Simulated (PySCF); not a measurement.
## Property card for `C=C[Si]1(F)OC(=O)C(=O)O1`

Compound: C4H3FO4Si.
Atom-mapped SMILES: `[CH2:1]=[CH:2][Si:3]1([F:4])[O:5][C:6](=[O:7])[C:8](=[O:9])[O:10]1` (hydrogens: H11, H12 on C1; H13 on C2)

Geometry (GFN2-xTB, Å), atoms numbered from 1 in this order:
```
atom  x, y, z in Å
C1    -2.148   -0.040    0.969
C2    -1.666   -0.805   -0.004
Si3    0.018   -0.631   -0.781
F4     0.230   -1.509   -2.096
O5     1.299   -0.921    0.223
C6     2.106    0.141    0.379
O7     3.067    0.159    1.076
C8     1.574    1.313   -0.476
O9     2.052    2.397   -0.554
O10    0.465    0.923   -1.123
H11   -3.136   -0.194    1.371
H12   -1.581    0.768    1.401
H13   -2.283   -1.599   -0.402
```

Structural features include: C=C double bond and C–Si bond.

GFN2-xTB geometry:

* Point group of the GFN2-xTB geometry: C1
* Rotational constants A, B, C of the GFN2-xTB geometry: 1.760, 0.898, 0.855 GHz

CAM-B3LYP/def2-SVPD ground state and vertical TDDFT (core frozen in the response) (PySCF):

- Dipole moment: 5.85 D
- HOMO energy: -10.21 eV
- LUMO energy: -1.32 eV
- HOMO–LUMO gap: 8.89 eV
- Lowest singlet excitation: 4.38 eV (283 nm, f = 0.000)
- Strongest line among the 8 lowest singlet transitions: S5 at 7.13 eV (174 nm, f = 0.296)
- Lowest triplet excitation (Tamm–Dancoff): 3.81 eV
- Static isotropic polarisability: 75.5 au
- Electronic spatial extent ⟨r²⟩ about the centre of nuclear charge: 1488 bohr²

PBE0/pcSseg-1 ground state and GIAO shieldings, non-relativistic (PySCF):

* Lowest Hirshfeld atomic charge: -0.21 e on O7/O9
* Highest Hirshfeld atomic charge: +0.58 e on Si3
* 13C chemical shifts (computed TMS as zero) by class: 156.5 (C6/C8), 156.4 (C1), 127.1 (C2) ppm
* 1H chemical shifts (computed TMS as zero) by class: 7.15 (H11), 6.56 (H12), 6.08 (H13) ppm
* Isotropic shieldings of nuclei other than C and H, by class: -141 (O7/O9), 112 (O5/O10), 315 (F4), 398 (Si3) ppm
* Mayer bond orders between heavy atoms: C1–C2 1.97, C2–Si3 0.93, Si3–F4 1.02, Si3–O5 0.91, O5–C6 1.00, C6–O7 2.08, C6–C8 0.93, C8–O9 2.08, C8–O10 1.00, O10–Si3 0.91

Monoisotopic mass from the formula: 161.9785 u.

No computed singlet falls in the visible range (750 to 380 nm, 1.65 to 3.26 eV); S1 lies 1.12 eV above its blue end. The principal polarisabilities are 63.9, 72.5 and 90.0 au; their mean is the isotropic value. The polarisability is 11.18 Å³ as a volume (1 au = 0.148185 Å³), or 0.92 au for each of the 82 electrons. The largest Löwdin shares of the LUMO are 0.21 on C6, 0.21 on C8, 0.19 on O7 and 0.19 on O9. The rotational constants make it an asymmetric top with κ = (2B − A − C)/(A − C) = -0.91, nearer the prolate limit (−1). The vertical singlet–triplet gap S1 − T1 is 0.57 eV (TDDFT singlet less Tamm–Dancoff triplet; S1: HOMO→LUMO, weight 0.95; T1: HOMO→LUMO, weight 0.94). S1 lies 4.51 eV below the HOMO–LUMO gap; its leading configuration is HOMO→LUMO, weight 0.95.

The structure is a single GFN2-xTB conformer in the gas phase; no vibrational or solvent corrections.

Wall times with 13 atoms in the input: TDDFT CAM-B3LYP/def2-SVPD, 69 s on one thread of Arm Neoverse V2; PBE0/pcSseg-1 NMR shielding, 76 s on one thread (processor not recorded). This isn't a like-for-like benchmark. Some hosts were shared with other jobs, which can slow a run.
